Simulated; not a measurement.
`[SiH3][GeH]1[CH2][S]1` + NH₃ → `[NH2][GeH]1[CH2][S]1` + SiH₄  (cleavage of the Ge–Si bond)

Computed with an electronic-structure code on PBE0-D4/def2-TZVP structures; ΔE is electronic, products minus reactants. CCSD(T)/CBS adds triple-zeta CCSD(T) − MP2 to the extrapolated MP2 energy (def2 sets, frozen cores). This one scheme is used for every species. Functionals use def2-TZVPP. B3LYP here is the variant with VWN-RPA as its local correlation; programs differ in this. For Ge outer-core shells are correlated without core-valence functions, which leaves a few kJ/mol of doubt a bond. Scalar relativity is left out up to krypton. One conformer a species, not always the lowest.

`[SiH3][GeH]1[CH2][S]1`:

```xyz
10

Si    1.855   -0.088   -0.080
Ge   -0.336    0.760    0.158
C    -1.834   -0.417   -0.207
S    -1.570   -0.356    1.607
H     2.482    0.433   -1.324
H     1.742   -1.565   -0.149
H     2.682    0.312    1.086
H    -0.630    2.263    0.107
H    -1.631   -1.382   -0.659
H    -2.761    0.041   -0.540
```

NH₃:

```xyz
4

N    -0.212   -0.182    0.040
H     0.691   -0.619    0.180
H    -0.216    0.198   -0.898
H    -0.264    0.602    0.679
```

`[NH2][GeH]1[CH2][S]1`:

Z-matrix (Å, degrees):
```
Ge
C 1 1.913
S 1 2.201 2 53.4
N 1 1.821 2 119.1 3 109.4
H 1 1.524 2 123.0 3 -103.1
H 2 1.086 1 118.4 3 -107.3
H 2 1.085 1 119.6 3 107.1
H 4 1.011 1 113.9 2 -163.3
H 4 1.011 1 113.7 2 -37.8
```

SiH₄:

Z-matrix (Å, degrees):
```
Si
H 1 1.485
H 1 1.485 2 109.5
H 1 1.485 2 109.5 3 -120.0
H 1 1.485 2 109.5 3 120.0
```

Question: Is it downhill or uphill in electronic energy at CCSD(T)/CBS, and by how much? (Best estimate.)

Answer: The calculation gave: Uphill: ΔE = +5.5 kcal/mol.

Question: What do these levels give: PBE, B3LYP, CCSD/def2-TZVPP, HF/def2-QZVPP, SCS-MP2/def2-QZVPP, CCSD/CBS(def2)? (An estimate is asked.)

Answer: the program gave: PBE 7.2, B3LYP 4.5, CCSD/def2-TZVPP 3.8, HF/def2-QZVPP 0.2, SCS-MP2/def2-QZVPP 3.3, CCSD/CBS(def2) 5.1 kcal/mol.

Largest T1 diagnostic among the species: 0.013.

The D4 term adds +0.8 kcal/mol with B3LYP and +0.5 kcal/mol with PBE0; it sums over pairs of atoms, weighted by their polarisabilities, and B3LYP, whose exchange is more repulsive, gets the larger term. In def2-TZVPP, CCSD(T) changes the Hartree–Fock value by +3.9 kcal/mol (the triples alone add +0.4 kcal/mol) and MP2 changes it by +3.7 kcal/mol.

Wall-clock times of runs on species here (4 to 10 atoms): PBE0-D4/def2-TZVPP single point (4 runs), 0.45 to 3.3 s each on 2 to 4 threads; PBE0-D4/def2-TZVP vibrational analysis (2 runs), 7.5 to 9 s each on 2 threads; PBE0-D4/def2-TZVP relaxation (4 runs), 2 to 27 s each on 2 to 4 threads; CCSD(T)/def2-QZVPP single point (2 runs), 10 to 12 s each on 2 threads; MP2/def2-QZVPP single point (2 runs), 7.5 to 22 s each on 4 threads; CCSD(T)/def2-TZVPP single point (4 runs), 1 s to 2.2 min each on 2 to 4 threads. They ran on various AMD EPYC and Arm Neoverse processors (where recorded). Some hosts were shared, and the program was a development build.
